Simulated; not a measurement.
Isolated molecules relaxed with PBE0-D4/def2-TZVP; ΔE leaves out vibrations. CCSD(T)/CBS is the MP2 limit (def2-TZVPP, def2-QZVPP) plus CCSD(T) − MP2 in def2-TZVPP, frozen cores. This one scheme is used for every species. DFT in def2-TZVPP. HSE06 is defined as in plane-wave codes. For Ga outer-core shells are correlated without core-valence functions, which leaves a few kJ/mol of doubt a bond. Scalar relativity is left out up to krypton. Each species was taken in one conformer, which may not be the lowest.

`[NH2][Ga]([F])[F]` + CH₃SH → `C[S][Ga]([F])[F]` + NH₃  (ligand exchange at a Ga–N bond)

Problem. Is it downhill or uphill in electronic energy at CCSD(T)/CBS, and by how much? (Estimate.)

Solution. The calculation gave: Downhill: ΔE = -0.47 eV.

Problem. What do these levels give: revPBE-D4, B97M-V, ωB97M-V, r2SCAN, PBE0, r2SCANh, HSE06, HF/def2-TZVPP, MP2/def2-TZVPP, CCSD(T)/def2-TZVPP, SCS-MP2/def2-QZVPP, MP2/CBS(def2)? (An estimate is asked.)

Solution. Computed: revPBE-D4 -0.58, B97M-V -0.57, ωB97M-V -0.48, r2SCAN -0.53, PBE0 -0.51, r2SCANh -0.52, HSE06 -0.51, HF/def2-TZVPP -0.39, MP2/def2-TZVPP -0.45, CCSD(T)/def2-TZVPP -0.44, SCS-MP2/def2-QZVPP -0.43, MP2/CBS(def2) -0.48 eV.

Problem. What do rigid-rotor, harmonic-oscillator terms from PBE0-D4/def2-TZVP frequencies (298.15 K, 1 bar) make of the CCSD(T)/CBS value? (Estimate.)

Solution. Computed: ΔZPE = +0.06 eV, ΔH = -0.39 eV, ΔS = -1 J/(mol·K), ΔG = -0.38 eV. Modes under 50 cm⁻¹ make the entropy rough.

Largest T1 diagnostic among the species: 0.014.

In def2-TZVPP, CCSD(T) changes the Hartree–Fock value by −0.05 eV (the triples alone add −0.03 eV) and MP2 changes it by −0.06 eV. At CCSD(T), def2-SVP lies +0.08 eV from the extrapolated value and def2-TZVPP +0.03 eV. The D4 term adds −0.05 eV with B3LYP and −0.03 eV with PBE0; it sums over pairs of atoms, weighted by their polarisabilities, and B3LYP, whose exchange is more repulsive, gets the larger term.

B3LYP here is the variant with VWN-RPA as its local correlation; programs differ in this.

Wall-clock times of runs on species here (4 to 8 atoms): revPBE-D4/def2-TZVPP single point (4 runs), 0.3 to 2 s each; PBE-D4/def2-TZVPP single point (4 runs), 0.4 to 2.3 s each; B97M-V/def2-TZVPP single point (4 runs), 0.9 to 8.5 s each; CCSD(T)/def2-QZVPP single point (2 runs), 10 to 14 s each; MP2/def2-QZVPP single point (2 runs), 20 to 21 s each; PBE0-D4/def2-TZVP vibrational analysis (4 runs), 7.5 s to 2.1 min each. They ran on 2 to 4 threads of various AMD EPYC, Arm Neoverse and Intel Xeon processors (where recorded). Some hosts were shared, so the times are rough. The program was a development build.
